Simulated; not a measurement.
System: Li2Cl2, net charge 0, singlet state. 
Geometry from a B3LYP-D3(BJ)/def2-TZVP optimisation:
```xyz
4

Li     1.2826     0.0224    -0.0051
Cl    -0.0311     1.7799    -0.0067
Li    -1.2826    -0.0224     0.0051
Cl     0.0311    -1.7799     0.0067
```
Charge 0, spin multiplicity 1.

Property: atomisation energy (electronic, to ground-state atoms), in kcal/mol. Cores are frozen in the correlated levels unless marked. Open shells are spin-unrestricted. No spin-orbit coupling. Non-relativistic. The coupled-cluster limit lacks core correlation, which all-electron functionals hold. CBS marks a two-point X^-3 extrapolation of the correlation energy; Hartree-Fock from the larger set.

| level | program | atomisation energy (kcal/mol) |
|---|---|---|
| SVWN5/def2-TZVPD | unnamed code | 293.7 |
| BHLYP-D3(BJ)/def2-TZVPD | unnamed code + dftd3 | 268.6 |
| r2SCAN0/def2-TZVPD | unnamed code | 269.9 |
| MP2/def2-QZVPP | unnamed code | 277.3 |

Predict the CCSD(T)/CBS(def2-TZVPPD,def2-QZVPPD) result.

277.5 kcal/mol, so MP2/def2-QZVPP differs from it by -0.2 kcal/mol.
